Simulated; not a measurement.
Reaction (ligand exchange at the Si–O bond): `OC[SiH2]O[SiH3]` + NH₃ → `N[SiH2]CO` + silanol

Computed with an electronic-structure code on PBE0-D4/def2-TZVP structures; ΔE is electronic, products minus reactants. CBS: MP2 limit from def2 TZ/QZ plus the TZ coupled-cluster correction, frozen cores. This one scheme is used for every species. Functionals use def2-TZVPP. One conformer a species, not always the lowest.

**Question.** Is it downhill or uphill in electronic energy at CCSD(T)/CBS, and by how much? (An estimate is asked.)

**Answer.** The program gave: Uphill: ΔE = +64.6 kJ/mol.

**Question.** What do these levels give: PBE-D4, HF/def2-TZVPP, MP2/def2-TZVPP, CCSD(T)/def2-TZVPP, HF/def2-QZVPP, CCSD/CBS(def2)? (Estimate.)

**Answer.** Computed: PBE-D4 51.8, HF/def2-TZVPP 76.2, MP2/def2-TZVPP 64.0, CCSD(T)/def2-TZVPP 64.5, HF/def2-QZVPP 77.6, CCSD/CBS(def2) 66.6 kJ/mol.

Largest T1 diagnostic among the species: 0.011.

The D4 term adds +6.4 kJ/mol with B3LYP and +3.9 kJ/mol with PBE0; it sums over pairs of atoms, weighted by their polarisabilities, and B3LYP, whose exchange is more repulsive, gets the larger term. In def2-TZVPP, CCSD(T) changes the Hartree–Fock value by −11.6 kJ/mol (the triples alone add −2.0 kJ/mol) and MP2 changes it by −12.1 kJ/mol. From PBE to PBE0 (25 % exact exchange), in def2-TZVPP and without D4, ΔE moves by +5.4 kJ/mol.

B3LYP here is the variant with VWN-RPA as its local correlation; programs differ in this.

Wall-clock times of runs on species here (4 to 13 atoms): PBE-D4/def2-TZVPP single point (4 runs), 1.1 to 3.6 s each; CCSD(T)/def2-TZVPP single point (4 runs), 1.6 s to 7.9 min each. They ran on 2 to 4 threads of AMD EPYC 7R13 or Arm Neoverse V1 (where recorded). Some hosts were shared, so the times are rough. The program was a development build.
